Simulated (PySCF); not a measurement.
Magnetic shielding above rings: a mixed set.

Probes without a nucleus sit at each ring's centroid and 1 Å off its mean plane on both sides; NICS is minus the shielding there, NICSzz its component along the normal. Level: GIAO PBE0/pcSseg-1 (PySCF, non-relativistic, gas phase) on the GFN2-xTB geometries, one conformer each. Atom numbers follow the mapped SMILES.

Problem. Order these rings by mean NICS(1)zz, lowest (most negative) first (ppm).
A. ring C4–C5–P6–C7 in `[CH3:1][CH:2]([CH3:3])[CH:4]1[CH2:5][PH:6][CH2:7]1`
B. ring P5–C6–C7 in `[CH3:1][CH:2]([CH3:3])[CH2:4][P:5]1[CH2:6][CH2:7]1`
C. ring C4–C5–C6–C7–C8–C9 in `[CH3:1][P:2]([CH3:3])[c:4]1[cH:5][cH:6][cH:7][cH:8][c:9]1[PH2:10]`
D. ring C2–C3–C4–O5–C6–C9 in `[CH3:1][C@@H:2]1[CH:3]=[CH:4][O:5][C:6]([C:7]#[N:8])=[CH:9]1`
E. ring P3–C4–C6–C7–C8 in `[CH:1]#[C:2][p:3]1[c:4]([CH3:5])[cH:6][cH:7][c:8]1[SiH3:9]`
F. ring P2–C3–C4–C5–C6–C7 in `[CH3:1][P:2]1[CH2:3][CH2:4][CH2:5][CH2:6][CH2:7]1`
G. ring C4–C5–C6–C9 in `[O:1]=[CH:2][NH:3][C:4]1=[CH:5][C@@H:6]2[CH:7]=[CH:8][C@H:9]12`

Solution. C (-26.1), B (-24.5), E (-7.7), G (-2.0), F (3.6), D (6.2), A (7.3).

```tsv
SMILES	ring	NICS(0)	NICS(1)	NICS(1)zz	HOMA	rms pucker (Å)	ring atoms with four or more neighbours
CP(C)c1ccccc1P	6-membered carbocycle; formal bonds all aromatic	-7.4	-10.8	-26.1	0.99	0.01	0
CC(C)CP1CC1	3-membered ring with P; formal bonds all single	-38.8	-9.6	-24.5	–	0.00	2
C#Cp1c(C)ccc1[SiH3]	5-membered ring with P; bonds drawn aromatic by RDKit's count	-2.0	-4.8	-7.7	-0.14	0.04	0
O=CNC1=C[C@@H]2C=C[C@H]12	4-membered carbocycle; formal bonds 1 double, 3 single	-5.0	-2.2	-2.0	–	0.00	2
CP1CCCCC1	6-membered ring with P; formal bonds all single	-3.0	-2.6	3.6	–	0.29	5
C[C@@H]1C=COC(C#N)=C1	6-membered ring with O; formal bonds 2 double, 4 single	2.5	0.1	6.2	–	0.02	1
CC(C)C1CPC1	4-membered ring with P; formal bonds all single	0.2	-1.0	7.3	–	0.14	3
```

NICS(0) gives another order. The isotropic NICS(1) gives another order. HOMA uses Krygowski's 1993 parameters; it is left out where a ring has a four-coordinate atom, a triple bond, no multiple bond or a kind of bond without parameters. NICS(1) and NICS(1)zz are means over the two faces.

Run times: 7 timed runs behind this (PBE0/pcSseg-1 NMR shielding; inputs of 16 to 22 atoms) needed 26 to 87 s of wall time each (median 41 s), on one thread of Arm Neoverse V1 or Arm Neoverse V2 (where recorded). Some hosts were shared, so the times are rough.
